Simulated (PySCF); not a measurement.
# Electronic structure of Ra⁶⁷⁺ (radium, charge +67) at the UHF level

Configuration: [Ar] 3d3, high-spin 4F determinant. Calculation: PySCF 2.14, in an even-tempered Gaussian basis (16 s from 20 bohr⁻², ratio 2.5; 10 p from 26 bohr⁻², ratio 2.5; 7 d from 26 bohr⁻², ratio 2.5; 4 f from 95 bohr⁻², ratio 2.7; 3 g from 140 bohr⁻², ratio 2.7); no relativity, point nucleus.

```
Total energy                                     : -18275.712233 hartree
One-electron energy                              : -20129.9447 hartree
Hartree (Coulomb) energy                         : 2070.5786 hartree
Exchange energy                                  : -216.3461 hartree
Kinetic energy                                   : 18279.95118 hartree
⟨S²⟩                                             : 3.7501
⟨L²⟩                                             : 12.001
Sum of ⟨r⟩                                       : 2.260 bohr
Sum of ⟨r²⟩                                      : 0.3510 bohr²
Density at the nucleus (Gaussians lack the cusp) : 484000 bohr⁻³
Spin density at the nucleus                      : -7.55 bohr⁻³
```

| shell | electrons | mean orbital energy (eV) | rms radius, mean of both spins (bohr) |
| --- | --- | --- | --- |
| 1s α | 1 | -97283.6 | 0.0199 |
| 1s β | 1 | -97282.6 | 0.0199 |
| 2s α | 1 | -20902.0 | 0.0773 |
| 2s β | 1 | -20861.1 | 0.0773 |
| 2p α | 3 | -20377.8 | 0.0662 |
| 2p β | 3 | -20339.4 | 0.0662 |
| 3s α | 1 | -8325.5 | 0.182 |
| 3s β | 1 | -8292.6 | 0.182 |
| 3p α | 3 | -8100.2 | 0.173 |
| 3p β | 3 | -8055.1 | 0.173 |
| 3d α | 3 | -7762.2 | 0.148 |

A non-relativistic calculation at this Z misses sizeable relativistic shifts. Spin-orbit coupling is strong in this species (close to jj coupling), so the high-spin LS determinant is a model state, not a physical level.

Spin-orbit constants ζ (cm⁻¹) from the X2C one-electron operator on these orbitals (non-relativistic here): bare nucleus, nucleus screened by l(l+1)(2l+1)/3 electrons, and screened by the Breit-Pauli mean field of the electrons.

| shell | bare | screened nucleus | mean field |
| --- | --- | --- | --- |
| 2p | 9876000 | 9652000 | 9540000 |
| 3p | 2396000 | 2341000 | 2313000 |
| 3d | 552100 | 489400 | 487900 |

To first order the Landé constant is A = 162600 cm⁻¹, so the lowest level has J = 3/2 and lies 121 eV below the centre of the term. This holds in LS coupling only, and this species is close to jj coupling.
